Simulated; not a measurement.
Reaction (redistribution): `B[SiH](N)F` + `CBOC` → `CBO[SiH](N)F` + `BC`

Gas-phase electronic energies from the program, PBE0-D4/def2-TZVP geometries. CCSD(T)/CBS adds triple-zeta CCSD(T) − MP2 to the extrapolated MP2 energy (def2 sets, frozen cores). This one scheme is used for every species. Functionals use def2-TZVPP. One conformer a species, not always the lowest.

```json
{"level": "ωB97X-V", "ΔE (kJ/mol)": "-227.8"}
{"level": "PBE", "ΔE (kJ/mol)": "-212.2"}
{"level": "CCSD(T)/def2-TZVPP", "ΔE (kJ/mol)": "-233.2"}
{"level": "HF/def2-QZVPP", "ΔE (kJ/mol)": "-247.2"}
```

(1) What does CCSD(T)/CBS give? (An estimate is asked.)

Largest T1 diagnostic among the species: 0.012.

Results:

(1) Computed: -236.0 kJ/mol. The listed levels differ from it by 8.2, 23.8, 2.8, -11.2 kJ/mol.

From PBE to PBE0 (25 % exact exchange), in def2-TZVPP and without D4, ΔE moves by −11.7 kJ/mol.

CCSD(T)/CBS has its own doubt, a few kJ/mol and more with outer-core shells, so smaller differences from it don't rank the levels.

Wall-clock times of runs on species here: PBE0-D4/def2-TZVP vibrational analysis (3 runs), 38 s to 2.5 min each. They ran on 2 threads of Intel Xeon Platinum 8488C (where recorded). Some shared hosts; development build.
